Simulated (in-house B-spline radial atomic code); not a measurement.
Successive ionisation energies of meitnerium; each step leads to the configuration of the next row (after the last: [Ar] 3d10 4s2 4p3). NIST's values go from ground level to ground level; the uncertainty of those that are theory runs from under 0.1 % in few-electron ions to several per cent in heavy many-electron ones. Computed with a radial B-spline atomic code at the basis-set limit: non-relativistic Hartree-Fock, average of the configuration, point nuclei.

This level leaves out relativity, spin-orbit splitting included, which matters for heavy ions.

```json
{"ion": "Mt66+", "configuration": "[Kr] 4d7", "ionisation energy (eV)": "4747.4", "tabulated value (eV)": "4740", "computed minus tabulated (eV)": "7", "highest orbital": "4d", "largest mean radius (bohr)": "0.26945"}
{"ion": "Mt67+", "configuration": "[Kr] 4d6", "ionisation energy (eV)": "?", "tabulated value (eV)": "?", "computed minus tabulated (eV)": "?", "highest orbital": "?", "largest mean radius (bohr)": "?"}
{"ion": "Mt68+", "configuration": "[Kr] 4d5", "ionisation energy (eV)": "4931.5", "tabulated value (eV)": "4920", "computed minus tabulated (eV)": "11", "highest orbital": "4d", "largest mean radius (bohr)": "0.26777"}
{"ion": "Mt69+", "configuration": "[Kr] 4d4", "ionisation energy (eV)": "5024.4", "tabulated value (eV)": "5160", "computed minus tabulated (eV)": "-136", "highest orbital": "4d", "largest mean radius (bohr)": "0.26694"}
{"ion": "Mt70+", "configuration": "[Kr] 4d3", "ionisation energy (eV)": "5117.9", "tabulated value (eV)": "5250", "computed minus tabulated (eV)": "-132", "highest orbital": "4d", "largest mean radius (bohr)": "0.26612"}
{"ion": "Mt71+", "configuration": "[Kr] 4d2", "ionisation energy (eV)": "5212.0", "tabulated value (eV)": "5360", "computed minus tabulated (eV)": "-148", "highest orbital": "4d", "largest mean radius (bohr)": "0.26529"}
{"ion": "Mt72+", "configuration": "[Kr] 4d1", "ionisation energy (eV)": "5306.7", "tabulated value (eV)": "5450", "computed minus tabulated (eV)": "-143", "highest orbital": "4d", "largest mean radius (bohr)": "0.26448"}
{"ion": "Mt73+", "configuration": "[Ar] 3d10 4s2 4p6", "ionisation energy (eV)": "?", "tabulated value (eV)": "?", "computed minus tabulated (eV)": "?", "highest orbital": "?", "largest mean radius (bohr)": "?"}
{"ion": "Mt74+", "configuration": "[Ar] 3d10 4s2 4p5", "ionisation energy (eV)": "?", "tabulated value (eV)": "?", "computed minus tabulated (eV)": "?", "highest orbital": "?", "largest mean radius (bohr)": "?"}
{"ion": "Mt75+", "configuration": "[Ar] 3d10 4s2 4p4", "ionisation energy (eV)": "5843.4", "tabulated value (eV)": "6030", "computed minus tabulated (eV)": "-187", "highest orbital": "4p", "largest mean radius (bohr)": "0.2623"}
```

Task: Fill in the row of Mt67+.

Result: ionisation energy (eV): 4839.1; tabulated value (eV): 4830; computed minus tabulated (eV): 9; highest orbital: 4d; largest mean radius (bohr): 0.26861.

Task: Fill in the row of Mt73+.

Result: ionisation energy (eV): 5664.3; tabulated value (eV): 5840; computed minus tabulated (eV): -176; highest orbital: 4p; largest mean radius (bohr): 0.26366.

Task: Fill in the row of Mt74+.

Result: ionisation energy (eV): 5753.7; tabulated value (eV): 5930; computed minus tabulated (eV): -176; highest orbital: 4p; largest mean radius (bohr): 0.26298.

Timing: 11 timed runs behind this took 0.04 to 0.07 s of wall time each (median 0.07 s), on one thread (processor not recorded).
